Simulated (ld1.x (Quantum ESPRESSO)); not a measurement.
## Fe (Z = 26): ultrasoft pseudisation with PBEsol, scalar-relativistic reference atom.

ld1.x (Quantum ESPRESSO) 7.5 input, shortened:

```
&input
   title='Fe', zed=26., rel=1, dft='PBESOL', iswitch=3,
   config='[Ar] 3d6 4s2 4p0'
 /
 &inputp
   pseudotype=3, tm=.true., lloc=-1, rcloc=0.75,
   nlcc=.false.,
   which_augfun='PSQ', rmatch_augfun_nc=.true.
 /
6
3S  1  0   2.00   0.00  0.30  0.35  0.0
4S  2  0   2.00   0.00  0.30  0.35  0.0
3P  2  1   6.00   0.00  1.40  1.65  0.0
4P  3  1   0.00   0.00  1.40  1.65  0.0
3D  3  2   6.00   0.00  1.25  1.55  0.0
3D  3  2   0.00   3.10  1.25  1.55  0.0
 &test
   configts(1)='3s2 3p6 3d6 4s2 4p0'
 /
```

Question: Is a potential produced?

Answer: No. ld1.x (Quantum ESPRESSO) 7.5 stopped with "run_pseudo: Errors in PS-KS equation": the pseudo-atom solver did not find the valence states with the expected number of nodes, which is the usual sign of a ghost state. Before that it printed "Warning: n=1, l=0 expected 0 nodes, found 1".

Cost: the run behind this lasted 0.75 s of wall time on one thread (processor not recorded).
